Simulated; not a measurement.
All-electron atom: Rn XL in [Kr] 4d10 4f1 (the NIST ground configuration). Calculated with a radial shooting solver on a logarithmic mesh with Libxc functionals: Dirac Kohn-Sham, BLYP, spin-unpolarised, spherical densities, finite nucleus; open shells fill j = l - 1/2 first; Fermi nuclear charge, rms radius 5.6915 fm.

Radial electron density D(r) = 4 pi r^2 rho(r):

r (bohr),D(r) (e/bohr)
0.001535,28.73
0.001731,33.50
0.001952,38.89
0.0022,44.92
0.002481,51.61
0.002797,58.92
0.003154,66.81
0.003556,75.16
0.004009,83.82
0.004521,92.58
0.005097,101.2
0.005747,109.2
0.006479,116.4
0.007306,122.2
0.008237,126.4
0.009287,128.6
0.01056,128.8
0.0119,126.9
0.01342,123.5
0.01513,119.5
0.01706,115.9
0.01923,113.9
0.02169,114.6
0.02445,118.9
0.02757,126.9
0.03108,137.5
0.03505,148.9
0.03951,158.6
0.04455,163.8
0.05023,162.9
0.05664,156.1
0.06386,145.9
0.07258,136.0
0.08183,132.0
0.09226,135.2
0.104,143.7
0.1173,151.5
0.1322,151.5
0.1491,139.4
0.1681,116.9
0.1895,91.62
0.2137,73.13
0.241,66.91
0.2717,70.75
0.3063,76.31
0.3454,75.06
0.3894,63.80
0.4391,45.82
0.499,26.35
0.5626,12.84
0.6344,5.071
0.7153,1.596
0.8064,0.3925
0.9093,0.07399
1.025,0.01040
1.156,0.001025

D(r) has 4 maxima, at r = 0.00998, 0.0464, 0.125, 0.321 bohr, and minima at 0.0199, 0.0825, 0.241 bohr, inside which lie 2.04, 11.08, 29.25 electrons.

Timing: the run behind this needed 0.1 s of wall time on one thread (processor not recorded).
